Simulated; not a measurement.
The numbers below are computed, except where a source is named.
Pb III, 80 electrons, occupied as [Xe] 4f14 5d10 6s1.75 6p0.25 (fractional occupations, a model configuration). Code: a radial shooting solver on a logarithmic mesh with Libxc functionals. Model: Dirac Kohn-Sham, BLYP, spin-unpolarised, spherical densities, finite nucleus; open shells are shared between the two j in proportion to 2j + 1; Fermi nuclear charge, rms radius 5.5012 fm.

Spin-orbit splittings of the eigenvalues, e(l+1/2) - e(l-1/2), with zeta = 2 splitting/(2l+1) and mean radii in bohr:

| shell | occ. | splitting (eV) | zeta (eV) | <r> j=l-1/2 | <r> j=l+1/2 |
|---|---|---|---|---|---|
| 2p | 6 | 2190 | 1460 | 0.05487 | 0.06379 |
| 3p | 6 | 488.6 | 325.7 | 0.1644 | 0.1807 |
| 3d | 10 | 104.0 | 41.60 | 0.1570 | 0.1619 |
| 4p | 6 | 119.6 | 79.75 | 0.3853 | 0.4199 |
| 4d | 10 | 22.33 | 8.931 | 0.4246 | 0.4357 |
| 4f | 14 | 5.032 | 1.438 | 0.4508 | 0.4572 |
| 5p | 6 | 22.42 | 14.94 | 0.9123 | 1.004 |
| 5d | 10 | 2.621 | 1.048 | 1.267 | 1.313 |
| 6p | 0.25 | 2.252 | 1.501 | 2.589 | 2.859 |

Time and hardware: the run behind this needed 0.18 s (wall time) on one thread (processor not recorded).
